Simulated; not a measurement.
All-electron atom: B+ in [He] 2s2 (the NIST ground configuration).

Calculated with a radial shooting solver on a logarithmic mesh with Libxc functionals: Dirac Kohn-Sham, PBE, spin-unpolarised, spherical densities, finite nucleus; Fermi nuclear charge, rms radius 2.406 fm.

Energy parts (eV):
| part | energy |
|---|---|
| total | -661.268 |
| kinetic | 659.524 |
| electron-nucleus | -1486.133 |
| Hartree | 261.772 |
| exchange-correlation | -96.430 |

Orbitals (lengths in bohr, moments of r in powers of bohr; <r^-3> diverges for s and p1/2):
| orbital | occ. | eigenvalue (eV) | <r^4> | <r^-3> | small-component weight |
|---|---|---|---|---|---|
| 1s1/2 | 2 | -193.6234 | 0.05770 | - | 2.89e-04 |
| 2s1/2 | 2 | -19.5107 | 25.30 | - | 3.37e-05 |
| 2p1/2 | 0 | -13.3672 | 36.50 | - | 2.69e-05 |
| 2p3/2 | 0 | -13.3624 | 36.54 | 1.158 | 2.69e-05 |

The highest occupied level is 2s1/2 at -19.511 eV. The electron density at the nucleus is 74.03 e/bohr^3. For comparison, the ionisation energy in NIST's Atomic Spectra Database is 25.155 eV (measured). In exact Kohn-Sham theory the highest level is minus the ionisation energy, but local and semilocal functionals leave it too shallow, through self-interaction and a potential that decays too fast; potentials with the right tail come closer. The density falls to 0.001 e/bohr^3 at r = 3.33 bohr. Summed over all electrons, <r^2> = 7.797 bohr^2, which gives a Langevin (diamagnetic) susceptibility term of -6.18 x 10^-6 cm^3/mol.

The calculation behind this needed 0.03 s (wall time) on one thread (processor not recorded).
